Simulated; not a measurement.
Reaction (formal exchange of groups at the Si–C bond): `C[SiH](O)C(N)=O` + silanol → `C[SiH](O)[SiH2]O` + `NC=O`

Program: an electronic-structure code. Geometries: PBE0-D4/def2-TZVP. ΔE: electronic, gas phase. CCSD(T)/CBS is the MP2 limit (def2-TZVPP, def2-QZVPP) plus CCSD(T) − MP2 in def2-TZVPP, frozen cores. This one scheme is used for every species. Functionals use def2-TZVPP. B3LYP here is the variant with VWN-RPA as its local correlation; programs differ in this. One conformer a species, not always the lowest.

`C[SiH](O)C(N)=O`:

```xyz
13

C    -0.551   -1.046    1.434
Si   -0.726    0.421    0.305
O    -0.584    1.847    1.094
C     0.737    0.539   -0.946
N     0.972   -0.411   -1.874
O     1.454    1.526   -0.832
H    -1.320   -1.021    2.211
H     0.426   -1.048    1.922
H    -0.665   -1.984    0.883
H    -2.017    0.332   -0.433
H     0.179    2.333    0.748
H     1.742   -0.296   -2.515
H     0.353   -1.192   -1.996
```

`O[SiH3]`:

Cartesian coordinates in Å:
```
O -1.132 -0.214 0.561
Si 0.286 0.226 -0.154
H -1.290 -1.147 0.705
H 1.463 -0.205 0.649
H 0.253 1.703 -0.246
H 0.421 -0.363 -1.515
```

`C[SiH](O)[SiH2]O`:

Z-matrix (Å, degrees):
```
C
Si 1 1.861
H 1 1.093 2 110.6
H 1 1.093 2 110.2 3 -119.3
H 1 1.092 2 111.2 3 120.6
O 2 1.656 1 108.8 3 177.2
Si 2 2.354 1 114.6 3 -66.5
H 2 1.494 1 108.7 3 56.6
H 6 0.961 2 114.6 1 145.5
O 7 1.667 2 100.3 1 -139.8
H 7 1.493 2 115.3 1 101.1
H 7 1.495 2 113.9 1 -22.1
H 10 0.958 7 118.3 2 178.8
```

`NC=O`:

```xyz
6

N     0.183   -0.643    0.177
C    -0.178    0.613   -0.165
O    -1.075    1.237    0.346
H    -0.316   -1.117    0.911
H     0.940   -1.112   -0.287
H     0.446    1.022   -0.983
```

| level | ΔE (kJ/mol) | difference from CCSD(T)/CBS |
| --- | --- | --- |
| PBE-D4 | 0.3 | -11.1 |
| r2SCAN-D4 | 8.8 | -2.6 |
| PBE0-D4 | 1.4 | -10.0 |
| B3LYP-D4 | 8.3 | -3.1 |
| ωB97X-V | 8.8 | -2.6 |
| ωB97M-V | 15.0 | 3.6 |
| B2PLYP | 11.7 | 0.3 |
| PBE | 0.2 | -11.2 |
| r2SCAN | 8.7 | -2.7 |
| PBE0 | 1.4 | -10.0 |
| B3LYP | 8.3 | -3.1 |
| HF/def2-TZVPP | 11.7 | 0.3 |
| MP2/def2-TZVPP | 15.3 | 3.9 |
| SCS-MP2/def2-TZVPP | 14.9 | 3.5 |
| CCSD/def2-TZVPP | 10.7 | -0.7 |
| CCSD(T)/def2-TZVPP | 12.0 | 0.6 |
| HF/def2-QZVPP | 12.2 | 0.8 |
| MP2/def2-QZVPP | 15.2 | 3.8 |
| SCS-MP2/def2-QZVPP | 14.7 | 3.3 |
| HF/CBS(def2) | 12.2 | 0.8 |
| MP2/CBS(def2) | 14.8 | 3.4 |
| CCSD/CBS(def2) | 10.1 | -1.3 |
| CCSD(T)/CBS | 11.4 | 0 |

Largest T1 diagnostic among the species: 0.016.

CCSD(T)/CBS has its own doubt, a few kJ/mol and more with outer-core shells, so smaller differences from it don't rank the levels.

Wall times of runs on species here (6 to 13 atoms): PBE-D4/def2-TZVPP single point (4 runs), 0.35 to 4.4 s each on 2 to 4 threads, plus one NVIDIA H100 GPU for one of the runs; r2SCAN-D4/def2-TZVPP single point (4 runs), 0.55 to 7 s each on 2 to 4 threads, plus one NVIDIA H100 GPU for one of the runs; CCSD(T)/def2-TZVPP single point (4 runs), 1.8 s to 4.4 min each on 2 to 4 threads, plus one NVIDIA H100 GPU for one of the runs; PBE0-D4/def2-TZVP relaxation (4 runs), 1.9 to 71 s each on 2 to 4 threads, plus one NVIDIA H100 GPU for one of the runs. They ran on various AMD EPYC and Arm Neoverse processors (where recorded). Some hosts and some GPUs were shared, so the times are rough. The program was a development build.
